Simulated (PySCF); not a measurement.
InMe2(nacnacMe), C₉H₁₉InN₂.
Bonds: In1–C2, In1–C6, In1–N10, In1–N17, N10–C11, N10–C12, C12–C13, C12–C14, C14–C15, C15–C16, C15–N17, N17–C18. Hydrogens: H3, H4, H5 on C2; H7, H8, H9 on C6; H19, H20, H21 on C11; H22, H23, H24 on C13; H25 on C14; H26, H27, H28 on C16; H29, H30, H31 on C18.

The closed-shell ground state was solved at several levels (PySCF, density fitting, gas phase). Geometry: PBE0-D3(BJ)/def2-SVP, one conformer, isolated molecule. Atoms past krypton carry effective core potentials; spin–orbit coupling is left out.

```json
{"level": "PBE0/def2-SVPD", "basis functions": "404", "HOMO (eV)": "-5.35", "LUMO (eV)": "-0.72", "gap (eV)": "4.63", "dipole (D)": "1.84"}
{"level": "PBE0/pcSseg-1 (def2-TZVP on In)", "basis functions": "332", "HOMO (eV)": "-5.27", "LUMO (eV)": "-0.62", "gap (eV)": "4.65", "dipole (D)": "1.79"}
```

(1) What might KT2/pcSseg-1 (def2-TZVP on In) (332 basis functions) give for the same quantities?

(2) Over all these levels, which gives the widest orbital gap and which the narrowest?

(3) How far do the dipole and the HOMO energy spread over the levels?

Results:

(1) HOMO -4.37 eV, LUMO -1.46 eV, gap 2.91 eV, dipole 1.64 D.

(2) PBE0/pcSseg-1 (def2-TZVP on In) (global hybrid, 25 % exact exchange) has the widest, 4.65 eV, and KT2/pcSseg-1 (def2-TZVP on In) (GGA) the narrowest, 2.91 eV. The two share the basis. From the narrowest to the widest the HOMO moves by -0.90 eV and the LUMO by +0.84 eV.

(3) The dipole runs from 1.64 to 1.84 D (mean 1.76 D) and the HOMO from -5.35 to -4.37 eV.

Wall time of the runs with 31 atoms in the input: PBE0/pcSseg-1 In:def2-TZVP NMR shielding, 2.2 min; KT2/pcSseg-1 In:def2-TZVP NMR shielding, 2.5 min; TDDFT PBE0/def2-SVPD, 3 min. They ran on 2 threads of Intel Xeon Platinum 8259CL. This isn't a like-for-like benchmark. The hosts were shared with other jobs.
